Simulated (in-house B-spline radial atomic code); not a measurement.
Ionisation energies with and without relativity, with size and susceptibility from the Dirac run. Dirac energy differences include first-order Breit, QED and recoil terms. NIST's values go from ground level to ground level; the uncertainty of those that are theory runs from under 0.1 % in few-electron ions to several per cent in heavy many-electron ones. Computed with an all-electron radial atomic-structure program (B-spline basis): non-relativistic Hartree-Fock and Dirac-Hartree-Fock, averages of the configuration (point nuclei without relativity, finite nuclei with it).

| ion | configuration | configuration after | ionisation non-relativistic (eV) | ionisation Dirac Breit and QED (eV) | tabulated value (eV) | radius at density 0.001 (bohr) | diamagnetic susceptibility (10⁻⁶ cm³/mol) |
| --- | --- | --- | --- | --- | --- | --- | --- |
| Ne3+ | [He] 2s2 2p3 | [He] 2s2 2p2 | 93.30 | 93.29 | 97.19 | 2.155 | -2.8975 |
| S3+ | [Ne] 3s2 3p1 | [Ne] 3s2 | 46.47 | 46.46 | 47.222 | 3.116 | -8.3932 |
| Sr3+ | [Ar] 3d10 4s2 4p5 | [Ar] 3d10 4s2 4p4 | 56.07 | 56.22 | 56.28 | 3.157 | -17.683 |
| Ba3+ | [Kr] 4d10 5s2 5p5 | [Kr] 4d10 5s2 5p4 | 46.69 | 47.04 | 47 | 3.572 | -30.548 |
| Pr3+ | [Xe] 4f2 | [Xe] 4f1 | 39.97 | 36.03 | 38.981 | 3.426 | -30.076 |
| Eu3+ | [Xe] 4f6 | [Xe] 4f5 | ? | ? | ? | ? | ? |
| Ta3+ | [Xe] 4f14 5d2 | [Xe] 4f14 5d1 | ? | ? | ? | ? | ? |
| Cm3+ | [Rn] 5f7 | [Rn] 5f6 | 43.35 | 35.05 | 37.7 | 3.44 | -39.691 |

Fill in the row of Eu3+.

ionisation non-relativistic (eV): 43.70; ionisation Dirac Breit and QED (eV): 39.12; tabulated value (eV): 42.94; radius at density 0.001 (bohr): 3.275; diamagnetic susceptibility (10⁻⁶ cm³/mol): -28.241.

Fill in the row of Ta3+.

ionisation non-relativistic (eV): 35.07; ionisation Dirac Breit and QED (eV): 33.99; tabulated value (eV): 35; radius at density 0.001 (bohr): 3.386; diamagnetic susceptibility (10⁻⁶ cm³/mol): -27.567.

Timing: 32 timed runs behind this took 0.02 to 2.3 s of wall time each (median 0.45 s), on one thread (processor not recorded).
